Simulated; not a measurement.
Reactions of `B[SiH](F)S`.

Calculated with an electronic-structure code (gas phase, PBE0-D4/def2-TZVP geometries, no zero-point term in ΔE). CCSD(T)/CBS adds triple-zeta CCSD(T) − MP2 to the extrapolated MP2 energy (def2 sets, frozen cores). This one scheme is used for every species. For Ga outer-core shells are correlated without core-valence functions, which leaves a few kJ/mol of doubt a bond. Scalar relativity is left out up to krypton. One conformer a species, not always the lowest. Close contacts that the SMILES don't draw, and that count in the energies: S···B 2.08 Å in `B[SiH](F)S`; S···Al 2.53 Å in `F[SiH]([AlH2])S`; O···B 1.65 Å in `BC(O)OC`.

**Question.** Order these by ΔE at CCSD(T)/CBS, lowest first. (Estimate.)
A. `B[SiH](F)S` + `C[SiH2][Ga]([F])[Cl]` → `B[SiH](S)[SiH2]C` + `[F][Ga]([F])[Cl]`
B. `B[SiH](F)S` + `BC(C)=C=C` → `B[SiH](B)F` + `C=C=C(C)S`
C. `B[SiH](F)S` + CH₃SH → `CS[SiH](F)S` + BH₃
D. `B[SiH](F)S` + `[AlH3]` → `F[SiH]([AlH2])S` + BH₃
E. `B[SiH](F)S` + `CC(F)([SiH3])[SiH3]` → `BC(C)(F)[SiH3]` + `F[SiH]([SiH3])S`
F. `B[SiH](F)S` + `COC(O)S` → `BC(O)OC` + `F[SiH](S)S`
G. `B[SiH](F)S` + `[SiH3][GaH][SH]` → `F[SiH](S)S` + `[BH2][GaH][SiH3]`
H. `B[SiH](F)S` + `F[CH2][Zn][F]` → `FC[SiH](F)S` + `[BH2][Zn][F]`

**Answer.** F (-30.0 kcal/mol), C (-19.1 kcal/mol), E (-9.6 kcal/mol), H (-6.8 kcal/mol), D (-3.0 kcal/mol), G (+9.1 kcal/mol), A (+25.5 kcal/mol), B (+40.5 kcal/mol).

Largest T1 diagnostic: 0.016, for `[BH2][Zn][F]`.

Wall-clock times of runs on species here (4 to 14 atoms): PBE0-D4/def2-TZVP relaxation (23 runs), 1.1 s to 2.3 min each on 2 to 4 threads, plus one NVIDIA H100 GPU for one of the runs; PBE0-D4/def2-TZVP vibrational analysis (18 runs), 3.5 s to 7 min each on 2 to 4 threads, plus one NVIDIA H100 GPU for one of the runs. They ran on various AMD EPYC, Arm Neoverse and Intel Xeon processors (where recorded). Some hosts and some GPUs were shared, and the program was a development build.
